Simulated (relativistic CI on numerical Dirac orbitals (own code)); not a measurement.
**Inner-shell lines of Rh²³⁺**

These numbers are calculated, not measured: Dirac-Coulomb-Breit CI, KLI orbitals optimised for each configuration, a model potential for QED, unscaled Slater integrals (own radial code, finite nucleus).

Configuration list (outside the closed core 2s2 2p6 3s2 3p6): 1s2 3d4, 1s 3d4 4p. Levels of other configurations are missing.

The table holds the strongest lines. The upper levels have an inner-shell vacancy. Auger decay, open to those above the ionisation limit, is not computed, and radiative decays to configurations outside the model are missing too. Absolute energies can be off by a few tenths of a per cent, so close lines can change order. LS names give the leading component, which can be well under half, for lower levels too. Brackets number the levels in order of energy.

```csv
E (eV),Upper,Lower,A (s⁻¹),gA (s⁻¹)
23520.4,1s 3d4 4p 5F°_5 [89],1s2 3d4 5D_4 [5],8.93e+13,9.82e+14
23522.1,1s 3d4 4p 5F°_4 [97],1s2 3d4 5D_3 [4],1.05e+14,9.49e+14
23522.1,1s 3d4 4p 3H°_4 [172],1s2 3d4 3G_3 [8],9.30e+13,8.37e+14
23522.2,1s 3d4 4p 3H°_4 [142],1s2 3d4 3H_4 [7],1.01e+14,9.09e+14
23522.5,1s 3d4 4p 3I°_7 [188],1s2 3d4 3H_6 [12],1.68e+14,2.53e+15
23522.5,1s 3d4 4p 3H°_6 [253],1s2 3d4 3G_5 [18],7.66e+13,9.96e+14
23522.5,1s 3d4 4p 3H°_5 [222],1s2 3d4 3F_4 [14],9.28e+13,1.02e+15
23522.5,1s 3d4 4p 5F°_5 [106],1s2 3d4 5D_4 [5],7.69e+13,8.46e+14
23522.6,1s 3d4 4p 3H°_6 [177],1s2 3d4 3H_5 [9],8.65e+13,1.12e+15
23522.9,1s 3d4 4p 3G°_5 [211],1s2 3d4 3G_4 [13],8.36e+13,9.20e+14
23523.0,1s 3d4 4p 3H°_6 [270],1s2 3d4 1I_6 [20],1.21e+14,1.58e+15
23523.5,1s 3d4 4p 3G°_5 [341],1s2 3d4 3F_4 [27],1.62e+14,1.78e+15
23523.5,1s 3d4 4p 1K°_7 [275],1s2 3d4 1I_6 [20],1.61e+14,2.41e+15
23523.7,1s 3d4 4p 1H°_5 [305],1s2 3d4 1G_4 [22],1.44e+14,1.59e+15
23523.8,1s 3d4 4p 3F°_4 [308],1s2 3d4 1G_4 [22],1.14e+14,1.03e+15
23523.9,1s 3d4 4p 3D°_3 [336],1s2 3d4 3P_2 [26],1.23e+14,8.60e+14
23524.3,1s 3d4 4p 1H°_5 [376],1s2 3d4 1G_4 [31],1.67e+14,1.83e+15
23524.4,1s 3d4 4p 3F°_4 [350],1s2 3d4 3F_4 [27],1.25e+14,1.12e+15
23524.5,1s 3d4 4p 1G°_4 [378],1s2 3d4 1G_4 [31],1.11e+14,1.00e+15
23526.1,1s 3d4 4p 1D°_2 [390],1s2 3d4 1D_2 [33],1.66e+14,8.28e+14
```

Run time: the run behind this took 2 s on one thread (processor not recorded).
